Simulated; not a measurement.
Input:

Input:
```yaml
crystal:
  periodic: [false, false, false]
  atoms:
    - {symbol: C, position_ang: [2.07304060, -0.33808112, 0.25238807]}
    - {symbol: C, position_ang: [0.60253366, -0.33482711, 0.08761830]}
    - {symbol: C, position_ang: [-0.39495890, 0.52994390, -0.07614989]}
    - {symbol: F, position_ang: [-0.56437877, 1.82894377, -0.17342072]}
    - {symbol: O, position_ang: [-1.48254278, -0.28832247, -0.14853914]}
    - {symbol: C, position_ang: [-0.48759414, -1.38738393, 0.02906850]}
    - {symbol: H, position_ang: [2.37485513, -0.79060317, 1.20145341]}
    - {symbol: H, position_ang: [2.45873052, 0.68165878, 0.23407819]}
    - {symbol: H, position_ang: [2.57045911, -0.89596726, -0.54631782]}
    - {symbol: H, position_ang: [-0.71143745, -1.92946816, 0.94672183]}
    - {symbol: H, position_ang: [-0.51098341, -2.03744479, -0.84438590]}
basis:
  gaussian:
    orbitals: 6-31G
magnetization: {spin_polarized: false}
correlation: {method: ccsd_t, electrons: outside_noble_gas}
```

What final total energy does it print?

-329.10733 Eh (CCSD(T)/6-31G). The basis has 64 functions.
